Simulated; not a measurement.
Reactions of `C[O][In]([CH3])[O]C`.

Gas-phase electronic energies from the program, PBE0-D4/def2-TZVP geometries. CCSD(T)/CBS adds triple-zeta CCSD(T) − MP2 to the extrapolated MP2 energy (def2 sets, frozen cores). This one scheme is used for every species. Functionals use def2-TZVPP. No spin–orbit coupling; open shells (•) take unrestricted orbitals. Elements past krypton have def2 core potentials. For Br, In, Sn outer-core shells are correlated without core-valence functions, which leaves a few kJ/mol of doubt a bond. Scalar relativity is left out up to krypton. One conformer a species, not always the lowest.

```
                                                                                       reaction  CCSD(T)/CBS(def2) (eV)
             `C[O][In]([CH3])[O]C` + `CC(C)[SiH2]Cl` → `C[O][In]([CH3])[CH](C)C` + `CO[SiH2]Cl`                   -0.52
                                               `C[O][In]([CH3])[O]C` → `C[O][InH][CH3]` + `C=O`                    1.44
                                          `C[O][In]([CH3])[O]C` + H₂ → `C[O][InH][CH3]` + CH₃OH                    0.14
                                    `C[O][In]([CH3])[O]C` + HCl → `C[O][In]([CH3])[Cl]` + CH₃OH                   -1.06
    `C[O][In]([CH3])[O]C` + `[CH3][Al]([F])[SH]` → `C[O][In]([CH3])[SH]` + `C[O][Al]([CH3])[F]`                   -0.91
                           `C[O][In]([CH3])[O]C` + `COC(C)=O` → `C[O][InH][CH3]` + `COCOC(C)=O`                       ?
`C[O][In]([CH3])[O]C` + `C[NH][SnH]([Cl])[Cl]` → `C[O][In]([CH3])[Cl]` + `C[NH][SnH]([Cl])[O]C`                       ?
                                 `C[O][In]([CH3])[O]C` + `CCCS` → `C[O][In]([SH])[O]C` + `CCCC`                   -1.05
                                             `C[O][In]([CH3])[O]C` → `[CH3]`• + `C[O][In][O]C`•                    2.98
                        `C[O][In]([CH3])[O]C` + `N[Si]Br` → `C[O][In]([CH3])[NH2]` + `CO[Si]Br`                       ?
```

Task: Fill in the missing values. (Best estimate.)

Result: the program gave: `C[O][In]([CH3])[O]C` + `COC(C)=O` → `C[O][InH][CH3]` + `COCOC(C)=O`: +0.82 eV; `C[O][In]([CH3])[O]C` + `C[NH][SnH]([Cl])[Cl]` → `C[O][In]([CH3])[Cl]` + `C[NH][SnH]([Cl])[O]C`: -0.35 eV; `C[O][In]([CH3])[O]C` + `N[Si]Br` → `C[O][In]([CH3])[NH2]` + `CO[Si]Br`: -0.23 eV.

Largest T1 diagnostic: 0.022, for `C[O][In][O]C`•.

Wall times of runs on species here (2 to 20 atoms): PBE0-D4/def2-TZVPP single point (25 runs), 0.05 to 10 s each on 2 to 4 threads, plus one NVIDIA H100 GPU for 8 of the runs; CCSD(T)/def2-TZVPP single point (25 runs), 0.1 s to 8.4 min each on 2 to 4 threads, plus one NVIDIA H100 GPU for 9 of the runs; PBE0-D4/def2-TZVP relaxation (25 runs), 0.15 s to 2.4 min each on 2 to 4 threads, plus one NVIDIA H100 GPU for 8 of the runs; PBE0-D4/def2-TZVP vibrational analysis (20 runs), 0.15 s to 5.5 min each on 2 to 4 threads, plus one NVIDIA H100 GPU for 5 of the runs. They ran on various AMD EPYC, Arm Neoverse and Intel Xeon processors (where recorded). Some hosts and some GPUs were shared with other jobs. The program was a development build.
